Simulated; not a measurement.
Born–Oppenheimer molecular dynamics of BClFH3O (7 atoms, charge 0, multiplicity 1). It starts at the highest image of a converged band. Of that band: The profile has 2 maxima (images 2, 5) with wells between them (image 3): this band takes more than one step, which may be the mechanism or a detour left from its start path. A structure lower than the first end lies on the path between it and the top, so the climb from that side starts below the end, which may itself be a saddle point or a shallow side well. Neighbouring images differ by up to 2.0 eV, so the band resolves the path poorly. A vibrational analysis at the climbing image gives one clearly imaginary mode, 1198i cm⁻¹: a first-order saddle point.

All numbers below come from an electronic-structure code, RKS B3LYP-D4/def2-SVP.

```json
{
  "ensemble": "NVE (velocity Verlet)",
  "time step": "0.5 fs",
  "steps asked": "200",
  "starting velocities drawn for": "100 K",
  "seed": "9849"
}
```

First frame:

```xyz
7
Properties=species:S:1:pos:R:3
B -0.020 0.227 0.072
F 0.206 -0.005 1.685
Cl 1.377 -0.440 -0.827
O -1.305 -0.026 -0.281
H -1.402 -0.761 -0.899
H 0.148 1.541 0.320
H 0.224 1.080 1.253
```

What does the run give?

All steps were run.

| Property | Result |
| --- | --- |
| steps done | 200 |
| time covered | 100 fs |
| mean temperature over the second half | 2595 K |
| spread of the potential energy over the second half | 18.6 meV per atom |
| mean potential energy of the second half above the start | -230.3 meV per atom |

The conserved energy stayed within 0.16 meV per atom of its start (net change -0.027 meV per atom), so the integration is sound. The kinetic energy rose, since the run started high on the potential surface and went downhill. It ends in pieces (BClFHO + H2), so much of that is their flight and rotation, not heat. A run of 0.1 ps of so small a system gives no equilibrium averages. The orbitals stay closed-shell, which can raise the energy where a bond breaks towards radicals; this wasn't checked here.

What happens to the structure?

Between its relaxed ends the band would form B1–H6, F2–H7 and break B1–F2, H6–H7. These pairs go: B1–H6 1.35 → 9.97 Å, F2–H7 1.17 → 9.86 Å, B1–F2 1.65 → 1.35 Å, H6–H7 1.04 → 0.78 Å. In the last frame they stand as before the step (other bonds may differ from the relaxed reactants and products). It ends as BClFHO + H2. Pairs count as bonded within 1.25 times the sum of covalent radii (0.12 Å more for H–H). Another seed would give other details.

How do temperature and energy run in time?


```tsv
time (fs)	T (K)	potential energy less start (eV)	conserved less start (meV/atom)
0	100	0.000	0.00
5	52	0.032	0.04
10	121	-0.013	0.06
15	599	-0.322	0.09
20	1932	-1.184	-0.01
25	2756	-1.717	-0.08
30	3105	-1.943	-0.13
35	3015	-1.884	-0.06
40	2232	-1.378	0.06
45	2145	-1.321	0.03
50	2634	-1.638	-0.05
55	2829	-1.764	-0.03
60	2734	-1.702	-0.01
65	2659	-1.654	-0.10
70	2322	-1.436	0.04
75	2684	-1.670	0.00
80	2912	-1.818	-0.10
85	2381	-1.474	0.04
90	2336	-1.445	0.01
95	2401	-1.487	-0.02
100	2744	-1.709	-0.03
```

Run time: 3.5 min on 2 threads of Arm Neoverse V2 (shared host), peak memory 0.16 GiB.
